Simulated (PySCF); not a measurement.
## Deuteron quadrupole couplings in `O=S(=O)([O-])[C@@H]1C[C@@H]1C(F)F`

Species: C4H5F2O3S (charge -1).
Z-matrix (Å and degrees, GFN2-xTB geometry), rows numbered from 1:
```
O 
S   1  1.4629
O   2  1.4563  1  114.25
O   2  1.4556  1  113.43  3   133.64
C   2  1.8320  1  104.91  3  -112.86
C   5  1.4831  2  115.24  1    14.29
C   5  1.4927  2  116.80  1   -54.08
C   7  1.4987  5  118.93  6  -108.16
F   8  1.3621  7  111.07  5  -106.44
F   8  1.3791  7  110.50  5   139.39
H   5  1.0778  2  112.52  1   160.47
H   6  1.0822  5  120.72  7  -107.09
H   6  1.0803  5  114.79  7   107.85
H   7  1.0871  5  119.15  6   107.23
H   8  1.0956  7  112.74  5    17.45
```

Level: PBE0/pcSseg-1 (PySCF, non-relativistic); Q(2H) = 0.00286 b; rigid geometry, the same for H and D, with no vibrational averaging.

Question: Rank these positions by the coupling χzz of a deuteron there, largest first.
A. H15 (methine hydrogen)
B. H13 (methylene hydrogen)
C. H11 (methine hydrogen)

Answer: C (227 kHz), B (215 kHz), A (166 kHz).

Give the electric field gradient Vzz (the principal value of largest size), its asymmetry and the 2H coupling at each hydrogen.

| atom | bonded to | bond length (Å) | Vzz (au) | η | χzz (kHz) |
| --- | --- | --- | --- | --- | --- |
| H11 | C5 | 1.078 | 0.3372 | 0.06 | 227 |
| H12 | C6 | 1.082 | 0.3327 | 0.06 | 224 |
| H13 | C6 | 1.080 | 0.3198 | 0.07 | 215 |
| H14 | C7 | 1.087 | 0.3186 | 0.09 | 214 |
| H15 | C8 | 1.096 | 0.2475 | 0.06 | 166 |

How does χzz go with the bond length over the 5 C–H bonds?

A straight-line fit has a slope of -32.2 kHz for each 0.01 Å, with a correlation coefficient of -0.92, over lengths from 1.078 to 1.096 Å. The longer bonds have the smaller couplings here.

Give the 2H NMR doublet splittings at H11 for a magnetic field along the z, y and x axes of the gradient: 3χ/2, 3χ(1 + η)/4, 3χ(1 − η)/4.

With |χ| = 226.6 kHz and η = 0.059: 340, 180 and 160 kHz, to first order and without motion.

Isolated species at its GFN2-xTB geometry (one conformer only). The pcSseg-1 basis has no diffuse functions, a weakness for an anion. GFN2-xTB bond lengths can be off by several hundredths of an ångström, more for odd bonds, and the gradients follow them. These gradients aren't converged with respect to the basis.

Timing: the PBE0/pcSseg-1 NMR shielding run behind this (15 atoms in its input) took 37 s of wall time on one thread (processor not recorded).
